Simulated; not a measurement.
Series TiF3X: PBE-D4/def2-TZVPD single points on relaxed structures, gas phase. Core potentials for I, no spin–orbit coupling. A negative affinity means that the extra electron isn't bound at that geometry and level; within about 0.2 eV of zero the sign isn't settled. Names give formal oxidation states. A dash marks a value that wasn't run or was left out as unsound. The structures are stationary points that may keep the symmetry of their start. Remarks come from the PBE and PBE0 runs and from stability tests at other levels; not every state was tested. A HOMO above zero means that the electron is unbound at that level and held by the basis, or that self-interaction error raises the level; the energy of removing that electron tells which. HOMO above LUMO (over both spins in singlets and doublets, within one spin in higher multiplets; at PBE or PBE0), or a gap under 0.15 eV within one spin, warns that the state may not be the lowest or that an electron is smeared out.

Q: Estimate the order by HOMO (eV), lowest first.
A. Ti(NH2)F3 (TiNF3H2) (singlet)
B. Ti(OtBu)F3 (C4H9F3OTi) (singlet)
C. TiHF3 (singlet)
D. Ti(SMe)F3 (CH3F3STi) (singlet)
E. Ti(OH)F3 (TiOF3H) (singlet)
F. Ti(NEt2)F3 (C4H10F3NTi) (singlet)
G. TiIF3 (singlet)
H. TiBrF3 (singlet)
I. TiClF3 (singlet)

A: E (-8.79), I (-8.74), C (-8.19), H (-8.07), B (-7.58), G (-7.32), A (-7.10), D (-6.57), F (-6.00).

In full:

| species | atoms | state | geometry | HOMO (eV) | LUMO (eV) | gap (eV) | vertical EA (eV) | point group (within 0.1 Å) | remarks |
| --- | --- | --- | --- | --- | --- | --- | --- | --- | --- |
| TiHF3 | 5 | singlet | PBE-D4/def2-TZVP | -8.19 | -4.32 | 3.88 | 0.57 | C3v | HOMO above zero (-1 doublet) |
| TiClF3 | 5 | singlet | PBE-D4/def2-SVP | -8.74 | -4.31 | 4.43 | 0.65 | C3v | HOMO above zero (-1 doublet), gap within one spin near zero at PBE or PBE0 (-1 doublet) |
| TiIF3 | 5 | singlet | r2SCAN-D4/def2-SVP | -7.32 | -4.20 | 3.12 | 0.92 | C3v | HOMO above zero (-1 doublet), gap within one spin near zero at PBE or PBE0 (-1 doublet) |
| TiBrF3 | 5 | singlet | PBE0-D4/def2-SVP | -8.07 | -4.13 | 3.94 | 0.62 | C3v | HOMO above zero (-1 doublet), gap within one spin near zero at PBE or PBE0 (-1 doublet) |
| Ti(OH)F3 (TiOF3H) | 6 | singlet | PBE-D4/def2-SVP | -8.79 | -3.63 | 5.16 | 0.19 | Cs | HOMO above zero (-1 doublet) |
| Ti(NH2)F3 (TiNF3H2) | 7 | singlet | PBE0-D4/def2-SVP | -7.10 | -3.38 | 3.71 | -0.05 | – | HOMO above zero (-1 doublet), gap within one spin near zero at PBE or PBE0 (-1 doublet) |
| TiMeF3 (CH3F3Ti) | 8 | singlet | r2SCAN-D4/def2-SVP | -7.35 | -3.54 | 3.81 | 0.02 | – | HOMO above zero (-1 doublet), gap within one spin near zero at PBE or PBE0 (-1 doublet) |
| Ti(SMe)F3 (CH3F3STi) | 9 | singlet | PBE0-D4/def2-SVP | -6.57 | -3.75 | 2.81 | 0.61 | – | HOMO above zero (-1 doublet) |
| Ti(OtBu)F3 (C4H9F3OTi) | 18 | singlet | r2SCAN-D4/def2-SVP | -7.58 | -2.99 | 4.59 | – | – | HOMO above zero (-1 doublet) |
| Ti(NEt2)F3 (C4H10F3NTi) | 19 | singlet | r2SCAN-D4/def2-SVP | -6.00 | -3.03 | 2.97 | – | – | HOMO above zero (-1 doublet), gap within one spin near zero at PBE or PBE0 (-1 doublet) |

The gap (eV) runs from 2.81 (Ti(SMe)F3) to 5.16 (Ti(OH)F3). The vertical EA (eV) runs from -0.05 (Ti(NH2)F3) to 0.92 (TiIF3).

Wall time of the runs, where recorded: PBE0-D4/def2-TZVP single point (10 runs, 5 to 19 atoms), 1 to 14 s each on 2 to 4 threads; PBE-D4/def2-TZVP relaxation (5 atoms), 2.6 s on 4 threads; PBE-D4/def2-TZVPD single point (18 runs, 5 to 19 atoms), 1.1 to 19 s each on 2 to 4 threads, plus one NVIDIA H100 GPU for 2 of the runs; PBE0-D4/def2-SVP relaxation (3 runs, 5 to 9 atoms), 6 to 20 s each on 2 to 4 threads; PBE-D4/def2-SVP relaxation (2 runs, 5 to 6 atoms), 4.6 to 21 s each on 4 threads; r2SCAN-D4/def2-SVP relaxation (4 runs, 5 to 19 atoms), 6 to 75 s each on 4 threads. They ran on 2 to 4 threads of various AMD EPYC, Arm Neoverse and Intel Xeon processors, plus one NVIDIA H100 GPU for 2 of the runs. Launch command of the longest: `dft run in.yaml --threads 4 --pin off --events-out ev --progress --plain --max-ram 4787MiB`. Each time covers all that its run computed. The hosts and some GPUs were shared, so the times are rough. The program was a development build.
